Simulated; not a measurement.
Se2+, configuration [Ar] 3d10 4s2 4p1 5p1 (not the ground configuration). All-electron calculation, Dirac Kohn-Sham, LDA (Slater exchange, Perdew-Wang correlation), spin-unpolarised, spherical densities, finite nucleus; open shells fill j = l - 1/2 first; Fermi nuclear charge, rms radius 4.14 fm. Program: a radial shooting solver on a logarithmic mesh with Libxc functionals.

X-ray form factor f0, the Fourier transform of the density (f0(0) = 32):

| sin(theta)/lambda (1/angstrom) | f0 (electrons) |
|---|---|
| 0.05 | 31.304 |
| 0.1 | 29.835 |
| 0.15 | 28.307 |
| 0.2 | 26.755 |
| 0.25 | 25.117 |
| 0.3 | 23.465 |
| 0.4 | 20.375 |
| 0.5 | 17.635 |
| 0.6 | 15.211 |
| 0.8 | 11.359 |
| 1 | 8.836 |
| 1.25 | 7.055 |
| 1.5 | 6.069 |
| 2 | 4.769 |

The run behind this took 0.11 s of wall time on one thread (processor not recorded).
